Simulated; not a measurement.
Cartesian coordinates in Å:
```
C -2.263 -0.417 -0.467
C -0.997 -0.564 -0.115
F -0.307 -1.633 -0.560
Sb 0.100 0.806 1.130
C 1.880 0.741 -0.083
H -2.763 -1.141 -1.101
H -2.821 0.441 -0.118
H 0.636 -0.447 2.167
H 1.739 1.378 -0.955
H 2.077 -0.282 -0.398
H 2.720 1.117 0.502
```

Charge 0, multiplicity 1. Sb: def2 effective core potential.

Task: List the r2SCAN/def2-TZVPP orbital energies in eV (the Gaussian-basis code of the program). (Best estimate.)

Result: The calculation gave: Occupied: -666.62, -275.34, -273.11, -273.09, -153.64, -105.40, -105.37, -105.24, -33.65, -33.62, -33.52, -33.51, -33.44, -32.21, -20.01, -18.26, -15.49, -14.18, -12.32, -11.86, -11.53, -10.47, -10.42, -9.96, -8.25, -7.76, -6.64, -6.37. Lowest empty: -1.12, -0.74, -0.03, 0.98, 1.75, 2.38, 2.62, 3.01.
